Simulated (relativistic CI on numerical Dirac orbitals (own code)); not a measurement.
# Line list: Forbidden lines, Pa65+

Computed by Dirac-Coulomb-Breit CI, orbitals from a KLI potential per configuration, model QED, unscaled Slater integrals (own radial code, finite nucleus).

Configurations in the expansion (outside the closed core [Ne]): 3s2 3p6 3d8, 3s2 3p5 3d9, 3s2 3p4 3d10, 3s 3p6 3d9, 3p6 3d10, 3s 3p5 3d10, 3s2 3p6 3d7 4s, 3s2 3p6 3d7 4p, 3s2 3p4 3d9 4s, 3s2 3p6 3d7 4d, 3s2 3p4 3d9 4p, 3s2 3p5 3d8 4s, 3s2 3p6 3d7 4f, 3s2 3p4 3d9 4d, 3s2 3p5 3d8 4p, 3s 3p5 3d9 4s, 3s2 3p6 3d6 4s2, 3s 3p5 3d9 4p, 3s2 3p5 3d8 4d, 3s2 3p6 3d6 4s 4p, 3s 3p6 3d8 4s, 3s2 3p5 3d8 4f, 3s 3p5 3d9 4d, 3s2 3p6 3d7 5s, 3s2 3p6 3d6 4s 4d, 3s2 3p6 3d6 4p2, 3p6 3d9 4s, 3s2 3p6 3d7 5p, 3s2 3p5 3d7 4s2, 3s 3p6 3d8 4p, 3s2 3p6 3d6 4p 4d, 3s2 3p6 3d7 5d, 3p6 3d9 4p, 3s2 3p5 3d7 4s 4p, 3s2 3p6 3d7 5f, 3s2 3p6 3d7 5g. Levels of other configurations are missing.

```tsv
λ vac (Å)	Lower	Upper	Type	A (s⁻¹)	log gf
4.1915	3s2 3p6 3d8 3F_4 [1]	3s2 3p6 3d7 4s 3F_4 [56]	E2	5.05e+09	-3.92
4.2011	3s2 3p6 3d8 1D_2 [2]	3s2 3p6 3d7 4s 1F_3 [58]	E2	2.70e+10	-3.30
4.2039	3s2 3p6 3d8 1S_0 [3]	3s2 3p6 3d7 4s 3D_2 [61]	E2	2.34e+10	-3.51
4.2041	3s2 3p6 3d8 3F_4 [1]	3s2 3p6 3d7 4s 1H_5 [55]	E2	4.93e+09	-3.84
4.2044	3s2 3p6 3d8 3F_4 [1]	3s2 3p6 3d7 4s 3P_2 [54]	E2	2.76e+10	-3.44
4.2080	3s2 3p6 3d8 3F_4 [1]	3s2 3p6 3d7 4s 3H_6 [51]	E2	2.83e+10	-3.01
4.2088	3s2 3p6 3d8 1D_2 [2]	3s2 3p6 3d7 4s 3F_4 [56]	E2	2.07e+10	-3.30
4.2111	3s2 3p6 3d8 3F_4 [1]	3s2 3p6 3d7 4s 5P_3 [50]	E2	1.07e+10	-3.70
4.2191	3s2 3p6 3d8 3F_4 [1]	3s2 3p6 3d7 4s 3F_4 [47]	E2	1.12e+10	-3.57
4.2191	3s2 3p6 3d8 3F_3 [4]	3s2 3p6 3d7 4s 5F_3 [78]	E2	2.34e+10	-3.36
4.2236	3s2 3p6 3d8 3F_4 [1]	3s2 3p6 3d7 4s 5F_5 [46]	E2	2.12e+10	-3.21
4.2247	3s2 3p6 3d8 1D_2 [2]	3s2 3p6 3d7 4s 3P_1 [52]	E2	2.30e+10	-3.73
4.2304	3s2 3p6 3d8 3F_4 [1]	3s2 3p6 3d7 4s 3F_3 [45]	E2	1.06e+10	-3.70
4.2310	3s2 3p6 3d8 1D_2 [2]	3s2 3p6 3d7 4s 5P_2 [49]	E2	1.51e+10	-3.69
4.2348	3s2 3p6 3d8 3F_4 [1]	3s2 3p6 3d7 4s 5F_4 [44]	E2	1.02e+10	-3.61
4.2484	3s2 3p6 3d8 3P_1 [7]	3s2 3p6 3d7 4s 5F_3 [78]	E2	1.00e+10	-3.72
4.2525	3s2 3p6 3d8 1D_2 [2]	3s2 3p6 3d7 4s 5F_4 [44]	E2	5.88e+09	-3.84
4.4412	3s2 3p6 3d8 1G_4 [6]	3s2 3p6 3d7 4s 3D_2 [61]	E2	2.59e+10	-3.42
4.4461	3s2 3p6 3d8 3P_1 [7]	3s2 3p6 3d7 4s 3D_1 [60]	E2	2.41e+10	-3.67
4.4621	3s2 3p6 3d8 3F_4 [1]	3s2 3p6 3d7 4s 1D_2 [37]	E2	1.81e+10	-3.57
4.4667	3s2 3p6 3d8 3F_4 [1]	3s2 3p6 3d7 4s 3D_3 [36]	E2	2.64e+10	-3.26
4.4756	3s2 3p6 3d8 3F_3 [4]	3s2 3p6 3d7 4s 1H_5 [55]	E2	1.21e+10	-3.40
4.4791	3s2 3p6 3d8 3F_3 [4]	3s2 3p6 3d7 4s 3P_1 [52]	E2	2.81e+10	-3.60
4.4805	3s2 3p6 3d8 3P_2 [5]	3s2 3p6 3d7 4s 3F_3 [57]	E2	2.25e+10	-3.32
4.4818	3s2 3p6 3d8 1D_2 [2]	3s2 3p6 3d7 4s 1D_2 [37]	E2	2.62e+10	-3.40
4.4825	3s2 3p6 3d8 1G_4 [6]	3s2 3p6 3d7 4s 1F_3 [58]	E2	2.61e+10	-3.26
4.4828	3s2 3p6 3d8 3F_4 [1]	3s2 3p6 3d7 4s 3P_2 [34]	E2	2.11e+10	-3.50
4.4847	3s2 3p6 3d8 3P_1 [7]	3s2 3p6 3d7 4s 3F_2 [59]	E2	1.93e+10	-3.54
4.4862	3s2 3p6 3d8 3F_3 [4]	3s2 3p6 3d7 4s 5P_2 [49]	E2	2.14e+10	-3.49
4.4898	3s2 3p6 3d8 1G_4 [6]	3s2 3p6 3d7 4s 3F_3 [57]	E2	1.08e+10	-3.64
4.4913	3s2 3p6 3d8 1G_4 [6]	3s2 3p6 3d7 4s 3F_4 [56]	E2	1.62e+10	-3.35
4.4926	3s2 3p6 3d8 3F_3 [4]	3s2 3p6 3d7 4s 3F_4 [47]	E2	2.97e+10	-3.09
4.4967	3s2 3p6 3d8 3P_2 [5]	3s2 3p6 3d7 4s 3P_2 [54]	E2	3.55e+10	-3.27
4.4996	3s2 3p6 3d8 1D_2 [2]	3s2 3p6 3d7 4s 1P_1 [35]	E2	6.06e+10	-3.26
4.5027	3s2 3p6 3d8 1D_2 [2]	3s2 3p6 3d7 4s 3P_2 [34]	E2	1.45e+10	-3.66
4.5054	3s2 3p6 3d8 3F_3 [4]	3s2 3p6 3d7 4s 3F_3 [45]	E2	3.65e+10	-3.11
4.5057	3s2 3p6 3d8 1G_4 [6]	3s2 3p6 3d7 4s 1H_5 [55]	E2	4.97e+10	-2.78
4.5058	3s2 3p6 3d8 3F_4 [1]	3s2 3p6 3d7 4s 3F_4 [33]	E2	5.83e+10	-2.80
4.5089	3s2 3p6 3d8 3P_1 [7]	3s2 3p6 3d7 4s 3P_2 [54]	E2	2.21e+10	-3.47
4.5102	3s2 3p6 3d8 1G_4 [6]	3s2 3p6 3d7 4s 3H_6 [51]	E2	5.09e+09	-3.70
4.5135	3s2 3p6 3d8 3P_2 [5]	3s2 3p6 3d7 4s 3F_4 [47]	E2	1.67e+10	-3.34
4.5135	3s2 3p6 3d8 3F_4 [1]	3s2 3p6 3d7 4s 5F_5 [32]	E2	1.60e+10	-3.27
4.5229	3s2 3p6 3d8 1G_4 [6]	3s2 3p6 3d7 4s 3F_4 [47]	E2	1.26e+10	-3.46
4.5258	3s2 3p6 3d8 1D_2 [2]	3s2 3p6 3d7 4s 3F_4 [33]	E2	2.08e+10	-3.24
4.5270	3s2 3p6 3d8 1S_0 [3]	3s2 3p6 3d7 4s 1D_2 [37]	E2	2.33e+10	-3.45
```

Terms are leading LS components. Brackets give the number of a level in order of energy, since labels repeat. The list gives strong lines, with weight on those to low levels, among the lowest 400 of 7795 levels, so that lines to higher ones, which can be the strongest, are missing. Levels whose partners in the same complex of configurations lie outside the list can be far off, and so can their lines. Rates are taken at the computed energies, electric ones in the length gauge.

At this charge energies of transitions that change n are usually good to better than 1 %, and those within a shell (Δn = 0) to a few per cent.

LS names give the leading component of a level, which can be under half, so a name can repeat, a term be missing and a line seem to break the LS rules.

Cost: the run behind this took 9.1 s on one thread (processor not recorded).
